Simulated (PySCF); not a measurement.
C2H8BPSi.
Atom-mapped SMILES: `[CH2:1]=[CH:2][BH:3][PH:4][SiH3:5]` (hydrogens: H6, H7 on C1; H8 on C2; H9 on B3; H10 on P4; H11, H12, H13 on Si5)

Jobs on this species (13 atoms, 54 electrons) with PySCF (density fitting). Hardware of each: an Arm Neoverse V2 with one thread, shared host. The host was shared with other jobs, so the times are rough. Peak memory is the resident size of the whole Python process, interpreter and libraries included.

| level and settings | work | basis functions | SCF cycles | wall time | peak memory |
| --- | --- | --- | --- | --- | --- |
| delta-SCF UKS SCAN, pcX-2 on the ionised atom, pcseg-1 elsewhere, non-relativistic | ΔSCF core ionisation, 7 holes | 160 | ? | ? | ? |
| delta-SCF UKS SCAN, pcX-1 on the ionised atom, pcseg-1 elsewhere, spin-free X2C | ΔSCF core ionisation, 7 holes | 140 | ? | ? | ? |
| delta-SCF UKS PBE0, pcX-2 on the ionised atom, pcseg-1 elsewhere, spin-free X2C | ΔSCF core ionisation, 7 holes | 160 | 102 | 49 s | 0.70 GiB |
| PBE0-D3(BJ)/def2-SVP, grid level 1 | geometry optimisation from a GFN2-xTB start shaken at random | 118 | 41 | 28 s | 0.51 GiB |
| delta-SCF UKS SCAN, pcX-2 on the ionised atom, pcseg-1 elsewhere, spin-free X2C | ΔSCF core ionisation, 7 holes | 160 | 121 | 42 s | 0.61 GiB |
| delta-SCF UKS PBE, pcX-2 on the ionised atom, pcseg-1 elsewhere, spin-free X2C | ΔSCF core ionisation, 7 holes | 160 | 112 | 25 s | 0.55 GiB |
| delta-SCF UKS B3LYP, pcX-2 on the ionised atom, pcseg-1 elsewhere, spin-free X2C | ΔSCF core ionisation, 7 holes | 160 | 102 | 50 s | 0.69 GiB |
| delta-SCF UKS SCAN, def2-TZVP on the ionised atom, pcseg-1 elsewhere, spin-free X2C | ΔSCF core ionisation, 7 holes | 137 | 115 | 40 s | 0.54 GiB |

Q: Fill in the missing figures.

A: 
- delta-SCF UKS SCAN, pcX-2 on the ionised atom, pcseg-1 elsewhere, non-relativistic; ΔSCF core ionisation, 7 holes: 42 s, 0.54 GiB, 120 SCF cycles
- delta-SCF UKS SCAN, pcX-1 on the ionised atom, pcseg-1 elsewhere, spin-free X2C; ΔSCF core ionisation, 7 holes: 36 s, 0.54 GiB, 119 SCF cycles

Q: What do all jobs in the table cost together?

A: About 5.2 min; the longest takes about 16 % of that, and about 2 times as long as the shortest.
